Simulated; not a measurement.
Reactions of CH$_{5}$AlN$_{2}$, SMILES `N=[CH][AlH][NH2]`.

Calculated with an electronic-structure code (gas phase, PBE0-D4/def2-TZVP geometries, no zero-point term in ΔE). CCSD(T)/CBS adds triple-zeta CCSD(T) − MP2 to the extrapolated MP2 energy (def2 sets, frozen cores). This one scheme is used for every species, atoms too. DFT in def2-TZVPP. Open shells (•) are unrestricted, without spin–orbit coupling. Spin–orbit coupling would lower the free atoms: a little for Al, C. Each species was taken in one conformer, which may not be the lowest. Close contacts that the SMILES don't draw, and that count in the energies: H···B 1.32 Å in `CB[BH][AlH][NH2]`.

```csv
reaction,ωB97X-V (eV),CCSD(T)/CBS(def2) (eV)
`N=[CH][AlH][NH2]` + H₂O → `[NH2][AlH][OH]` + `C=N`,-1.52,-1.49
`N=[CH][AlH][NH2]` + H–F → `N=[CH][AlH][F]` + NH₃,-0.96,-0.92
`N=[CH][AlH][NH2]` + `BBC` → `CB[BH][AlH][NH2]` + `C=N`,-0.40,-0.57
`N=[CH][AlH][NH2]` + `OCF` → `N=COCF` + `[NH2][AlH2]`,0.14,0.27
`N=[CH][AlH][NH2]` + `C[SiH3]` → `N=[CH][AlH][CH2][SiH3]` + NH₃,0.91,0.89
`N=[CH][AlH][NH2]` → Al• + C• + 5 H• + 2 N•,32.47,32.33
`N=[CH][AlH][NH2]` + `[SiH3][SiH2]Cl` → `[NH2][AlH][SiH]([SiH3])Cl` + `C=N`,-0.20,-0.21
`N=[CH][AlH][NH2]` + CH₄ → `[CH3][AlH][CH]=N` + NH₃,1.07,1.08
`N=[CH][AlH][NH2]` + CH₃NH₂ → `C[NH][AlH][NH2]` + `C=N`,-0.97,-0.98
`N=[CH][AlH][NH2]` + H₂O → `N=[CH][AlH][OH]` + NH₃,-0.47,-0.43
```

Largest T1 diagnostic: 0.018, for Al•.

Wall-clock times of runs on species here (2 to 13 atoms): PBE0-D4/def2-TZVPP single point (21 runs), 0.15 to 4.4 s each; PBE0-D4/def2-TZVP vibrational analysis (19 runs), 0.8 s to 3.1 min each. They ran on 2 to 4 threads of various AMD EPYC, Arm Neoverse and Intel Xeon processors (where recorded). Some hosts were shared with other jobs. The program was a development build.
